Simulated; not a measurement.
A set of 12 reactions (redistribution), with CCSD(T)/CBS values in kJ/mol:

| reaction | ΔE |
| --- | --- |
| `[SiH3][SiH2]CCl` + `NC(=O)[SiH2]F` → `NC(=O)[SiH2]CCl` + `F[SiH2][SiH3]` | 11.3 |
| `F[CH2][SnH2][Cl]` + `C=CBCl` → `C=[CH][SnH2][Cl]` + `FCBCl` | 7.0 |
| `F[CH2][SnH2][Cl]` + `[BH2][SnH2][SiH3]` → `[BH2][SnH2][CH2]F` + `[SiH3][SnH2][Cl]` | 3.9 |
| `CSCB(N)F` + `[AlH2][CH2]Cl` → `NB(F)Cl` + `CSC[CH2][AlH2]` | -142.4 |
| `[CH3][AlH][O]BN` + `B[SiH]([SiH3])Cl` → `B[SiH](Cl)BN` + `[CH3][AlH][O][SiH3]` | 14.9 |
| `CO[SiH](F)CC[SiH2]F` + `BN` → `B[SiH](F)OC` + `NCC[SiH2]F` | 249.7 |
| `C[O][SnH]([SH])[Cl]` + `[OH][GaH][F]` → `C[O][SnH]([F])[Cl]` + `[OH][GaH][SH]` | 1.8 |
| `[NH2][In]([NH2])[Br]` + `O[SiH]([SiH3])S` → `[NH2][In]([OH])[Br]` + `N[SiH]([SiH3])S` | 22.9 |
| `[CH3][Al]([F])[NH][SiH3]` + `O[SiH](Cl)Cl` → `[CH3][Al]([OH])[F]` + `[SiH3]N[SiH](Cl)Cl` | -3.4 |
| `[Cl][In]([Cl])[I]` + `[GeH3][I]` → `[Cl][InH][Cl]` + `[I][GeH2][I]` | 54.4 |
| `[BH2][SnH2][BH]F` + `CC(=O)O[SiH3]` → `[BH2][SnH2][SiH3]` + `CC(=O)OBF` | -81.4 |
| `[SiH3]B(Cl)[SeH]` + `O[SiH]([SiH3])S` → `ClB[SeH]` + `O[SiH](S)[SiH2][SiH3]` | -18.8 |

Isolated molecules relaxed with PBE0-D4/def2-TZVP; ΔE leaves out vibrations. CCSD(T)/CBS adds triple-zeta CCSD(T) − MP2 to the extrapolated MP2 energy (def2 sets, frozen cores). This one scheme is used for every species. Functionals use def2-TZVPP. B3LYP here is the variant with VWN-RPA as its local correlation; programs differ in this. def2 core potentials past Kr. For Br, Ga, Ge, I, In, Se, Sn outer-core shells are correlated without core-valence functions, which leaves a few kJ/mol of doubt a bond. Scalar relativity is left out up to krypton. Each species was taken in one conformer, which may not be the lowest. Close contacts that the SMILES don't draw, and that count in the energies: Al···S 2.49 Å in `CSC[CH2][AlH2]`.

Task: Give the mean, mean absolute and largest difference (level minus CCSD(T)/CBS, kJ/mol) for: PBE-D4, r2SCAN-D4, PBE0-D4, B3LYP-D4, ωB97X-V, ωB97M-V, B2PLYP, HF/def2-TZVPP, MP2/def2-TZVPP, CCSD(T)/def2-TZVPP, HF/def2-QZVPP, MP2/def2-QZVPP, SCS-MP2/def2-QZVPP, HF/CBS(def2). (Best estimate.)

Result: The calculation gave: 
```csv
level,mean,mean absolute,largest
PBE-D4,-0.7,4.9,13.8
r2SCAN-D4,-0.2,4.6,-10.1
PBE0-D4,-1.0,4.4,11.4
B3LYP-D4,0.6,3.3,7.4
ωB97X-V,-1.1,1.6,-5.7
ωB97M-V,0.1,2.1,9.7
B2PLYP,0.7,1.6,4.6
HF/def2-TZVPP,0.1,4.7,-16.9
MP2/def2-TZVPP,0.5,3.6,-10.7
CCSD(T)/def2-TZVPP,-0.1,1.3,4.4
HF/def2-QZVPP,0.1,4.8,-17.6
MP2/def2-QZVPP,0.5,3.0,9.4
SCS-MP2/def2-QZVPP,0.2,1.7,-5.4
HF/CBS(def2),0.1,4.8,-17.7
```

The largest T1 diagnostic in the set is 0.015, for `NC(=O)[SiH2]F` (customary mark 0.02).

CCSD(T)/CBS is a level of theory with its own doubt, and the functionals carry their triple-zeta basis error, so these figures describe this set and don't rank the functionals.

Wall-clock times of runs on species here (4 to 18 atoms): PBE-D4/def2-TZVPP single point (45 runs), 0.7 to 14 s each on 2 to 4 threads, plus one NVIDIA H100 GPU for 3 of the runs; wB97X-V/def2-TZVPP single point (45 runs), 1.8 to 28 s each on 2 to 4 threads, plus one NVIDIA H100 GPU for 3 of the runs; MP2/def2-QZVPP single point (43 runs), 3.4 to 55 s each on 2 to 4 threads, plus one NVIDIA H100 GPU for 4 of the runs; PBE0-D4/def2-TZVP vibrational analysis (34 runs), 9 s to 5.3 min each on 2 to 4 threads, plus one NVIDIA H100 GPU for one of the runs. They ran on various AMD EPYC, Arm Neoverse and Intel Xeon processors (where recorded). Some hosts and some GPUs were shared, and the program was a development build.
